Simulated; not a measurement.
Born–Oppenheimer molecular dynamics of Cl$_{2}$FGeH (5 atoms, charge 0, multiplicity 1). It starts from a relaxed structure.

These are results of an electronic-structure code, RKS B3LYP/def2-SVP, not measurements.

```
ensemble        : NVT, Nosé–Hoover chain
time step       : 1 fs
steps asked     : 150
set temperature : 1500 K
thermostat      : time constant 300 fs, chain length 5
seed            : 209683
```

Frames 10 fs apart, positions in Å, forces in eV/Å.

Velocities at 0 fs (Å/ps):

```
Ge 2.18 2.14 3.50
H -35.24 16.19 4.57
F -3.22 11.28 -4.45
Cl 4.90 -4.93 -0.93
Cl -6.65 -5.96 -3.98
```

```xyz
5
Properties=species:S:1:pos:R:3:forces:R:3 time_fs=0 energy_less_start_eV=0.000 T=1500
Ge -0.051 0.000 0.028 -0.01 0.00 0.00
H 0.003 0.000 1.555 0.00 0.00 0.00
F 1.568 0.000 -0.587 0.01 0.00 0.00
Cl -1.013 1.757 -0.742 0.00 0.00 0.00
Cl -1.013 -1.757 -0.742 0.00 0.00 0.00
5
Properties=species:S:1:pos:R:3:forces:R:3 time_fs=10 energy_less_start_eV=0.243 T=875
Ge -0.033 0.018 0.062 -1.22 -1.36 -0.55
H -0.245 0.107 1.575 0.50 -0.26 0.03
F 1.540 0.110 -0.628 0.39 -0.31 0.30
Cl -0.967 1.712 -0.753 -0.52 0.82 -0.40
Cl -1.075 -1.811 -0.778 0.85 1.11 0.62
5
Properties=species:S:1:pos:R:3:forces:R:3 time_fs=20 energy_less_start_eV=0.369 T=550
Ge -0.029 0.019 0.088 -0.66 -1.83 -0.87
H -0.083 0.002 1.626 0.26 -0.11 -0.20
F 1.529 0.205 -0.655 0.14 -0.56 0.47
Cl -0.934 1.687 -0.774 -0.83 1.02 -0.26
Cl -1.115 -1.836 -0.799 1.09 1.48 0.86
5
Properties=species:S:1:pos:R:3:forces:R:3 time_fs=30 energy_less_start_eV=0.412 T=442
Ge -0.033 -0.004 0.102 0.28 -1.31 -1.60
H 0.286 -0.199 1.580 -0.33 0.12 0.13
F 1.525 0.272 -0.659 -0.18 -0.71 0.36
Cl -0.922 1.689 -0.801 -0.75 0.53 0.27
Cl -1.127 -1.821 -0.797 0.99 1.38 0.84
5
Properties=species:S:1:pos:R:3:forces:R:3 time_fs=40 energy_less_start_eV=0.367 T=560
Ge -0.035 -0.043 0.097 0.35 0.01 -1.36
H 0.367 -0.292 1.557 -0.48 0.21 0.06
F 1.514 0.302 -0.646 -0.01 -0.77 0.17
Cl -0.931 1.705 -0.822 -0.46 -0.12 0.66
Cl -1.111 -1.771 -0.772 0.60 0.67 0.47
5
Properties=species:S:1:pos:R:3:forces:R:3 time_fs=50 energy_less_start_eV=0.289 T=763
Ge -0.032 -0.081 0.074 -0.27 2.05 -0.23
H 0.051 -0.205 1.606 0.05 0.13 -0.21
F 1.504 0.295 -0.623 0.55 -0.79 0.14
Cl -0.952 1.718 -0.825 -0.16 -0.50 0.67
Cl -1.081 -1.704 -0.736 -0.17 -0.89 -0.38
5
Properties=species:S:1:pos:R:3:forces:R:3 time_fs=60 energy_less_start_eV=0.440 T=379
Ge -0.033 -0.092 0.047 -0.33 3.67 0.44
H -0.217 -0.021 1.553 0.46 -0.13 0.22
F 1.520 0.247 -0.592 0.82 -0.68 0.09
Cl -0.978 1.718 -0.810 0.01 -0.46 0.37
Cl -1.055 -1.661 -0.710 -0.97 -2.41 -1.12
5
Properties=species:S:1:pos:R:3:forces:R:3 time_fs=70 energy_less_start_eV=0.192 T=1021
Ge -0.037 -0.058 0.026 0.25 2.54 0.78
H -0.090 0.053 1.559 0.21 -0.23 -0.14
F 1.575 0.166 -0.557 0.19 -0.50 0.01
Cl -1.004 1.708 -0.786 -0.03 -0.08 0.07
Cl -1.052 -1.678 -0.711 -0.63 -1.73 -0.73
5
Properties=species:S:1:pos:R:3:forces:R:3 time_fs=80 energy_less_start_eV=0.093 T=1287
Ge -0.038 0.007 0.015 1.17 -0.71 0.35
H 0.207 -0.051 1.529 -0.42 0.08 -0.02
F 1.638 0.059 -0.522 -0.71 -0.10 -0.20
Cl -1.031 1.695 -0.759 -0.27 0.60 -0.18
Cl -1.066 -1.740 -0.732 0.23 0.13 0.05
5
Properties=species:S:1:pos:R:3:forces:R:3 time_fs=90 energy_less_start_eV=0.270 T=842
Ge -0.025 0.065 0.007 0.96 -2.87 0.01
H 0.167 -0.090 1.511 -0.33 0.27 0.18
F 1.668 -0.053 -0.496 -0.99 0.33 -0.19
Cl -1.066 1.698 -0.737 -0.36 1.03 -0.42
Cl -1.074 -1.801 -0.752 0.72 1.25 0.42
5
Properties=species:S:1:pos:R:3:forces:R:3 time_fs=100 energy_less_start_eV=0.344 T=659
Ge 0.000 0.088 0.002 -1.00 -2.64 0.21
H -0.148 0.093 1.537 0.32 0.01 -0.20
F 1.653 -0.151 -0.478 -0.31 0.48 -0.06
Cl -1.109 1.727 -0.726 0.08 0.59 -0.50
Cl -1.063 -1.829 -0.762 0.91 1.56 0.54
5
Properties=species:S:1:pos:R:3:forces:R:3 time_fs=110 energy_less_start_eV=0.394 T=538
Ge 0.012 0.077 -0.002 -2.54 -1.27 -0.02
H -0.210 0.288 1.498 0.46 -0.30 0.09
F 1.623 -0.226 -0.466 0.71 0.41 -0.28
Cl -1.151 1.772 -0.728 0.62 -0.22 -0.35
Cl -1.029 -1.816 -0.757 0.74 1.39 0.55
```

Of the whole run (150 fs, mean temperature of the second half 742 K): The conserved energy stayed within 0.19 meV per atom of its start (net change 0.095 meV per atom), so the integration is sound. The mean temperature of the second half is 51 % below the set value. A run of 0.15 ps of so small a system gives no equilibrium averages.

Run time: 9.2 min on 1 thread of Arm Neoverse V1, with other jobs on the host, peak memory 0.18 GiB.
